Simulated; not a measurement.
Values are calculated unless marked as measured or tabulated.
Ionisation ladder of hassium, from Hs I to Hs XI. Each ion is in the ground configuration listed by NIST, and IE = E(next ion) - E(this ion). Code: a radial shooting solver on a logarithmic mesh with Libxc functionals. Model: Dirac Kohn-Sham, PBEsol, spin-unpolarised, spherical densities, finite nucleus; open shells fill j = l - 1/2 first; Fermi nuclear charge, rms radius 5.97 fm (estimated from 0.836 A^(1/3) + 0.57 fm).

Hs I: configuration [Rn] 5f14 6d6 7s2; IE, Delta-SCF (eV) 8.445; -e(HOMO) (eV) 4.193; HOMO 6d5/2; IE, NIST (eV) 7.6; kind semi-emp.; error (eV) +0.845
Hs II: configuration [Rn] 5f14 6d5 7s2; IE, Delta-SCF (eV) 19.478; -e(HOMO) (eV) 12.940; HOMO 6d5/2; IE, NIST (eV) 18.2; kind semi-emp.; error (eV) +1.278
Hs III: configuration [Rn] 5f14 6d5 7s1; IE, Delta-SCF (eV) 27.046; -e(HOMO) (eV) 21.739; HOMO 6d5/2; IE, NIST (eV) 29.3; kind semi-emp.; error (eV) -2.254
Hs IV: configuration [Rn] 5f14 6d4 7s1; IE, Delta-SCF (eV) 37.531; -e(HOMO) (eV) 33.048; HOMO 7s1/2; IE, NIST (eV) 37.7; kind semi-emp.; error (eV) -0.169
Hs V: configuration [Rn] 5f14 6d4; IE, Delta-SCF (eV) 51.482; -e(HOMO) (eV) 45.204; HOMO 6d3/2; IE, NIST (eV) 51.2; kind semi-emp.; error (eV) +0.282
Hs VI: configuration [Rn] 5f14 6d3; IE, Delta-SCF (eV) 64.480; -e(HOMO) (eV) 57.875; HOMO 6d3/2; IE, NIST (eV) 64.0; kind semi-emp.; error (eV) +0.480
Hs VII: configuration [Rn] 5f14 6d2; IE, Delta-SCF (eV) 78.076; -e(HOMO) (eV) 71.184; HOMO 6d3/2; IE, NIST (eV) 78.1; kind semi-emp.; error (eV) -0.024
Hs VIII: configuration [Rn] 5f14 6d1; IE, Delta-SCF (eV) 92.200; -e(HOMO) (eV) 85.055; HOMO 6d3/2; IE, NIST (eV) 91.7; kind semi-emp.; error (eV) +0.500
Hs IX: configuration [Rn] 5f14; IE, Delta-SCF (eV) 156.96; -e(HOMO) (eV) 140.67; HOMO 6p3/2; IE, NIST (eV) 160; kind theory; error (eV) -2.9
Hs X: configuration [Rn] 5f13; IE, Delta-SCF (eV) 181.47; -e(HOMO) (eV) 160.10; HOMO 6p3/2; IE, NIST (eV) 174; kind theory; error (eV) +7.6
Hs XI: configuration [Rn] 5f12; IE, Delta-SCF (eV) 206.80; -e(HOMO) (eV) 180.13; HOMO 6p3/2; IE, NIST (eV) 206; kind theory; error (eV) +0.7

Reference values: NIST Atomic Spectra Database (exp. = measured, semi-emp. = semi-empirical, theory = theoretical value adopted there). The ionisation energy per charge of the ion left behind rises most, in proportion, at Hs IX ([Rn] 5f14), from 11.525 to 17.440 eV. Against the entries that are not theoretical the mean signed error is +1.5 % and the largest +11.1 %. Spin polarisation and multiplet splitting are left out, so open shells lie too high by an amount that depends on their filling.

Beside tabulated values, note that spin-unpolarised runs miss the spin-polarisation part of the exchange energy of open shells.

Cost: 12 timed runs behind this needed 0.15 to 2.9 s of wall time each (median 0.17 s), on one thread (processor not recorded).
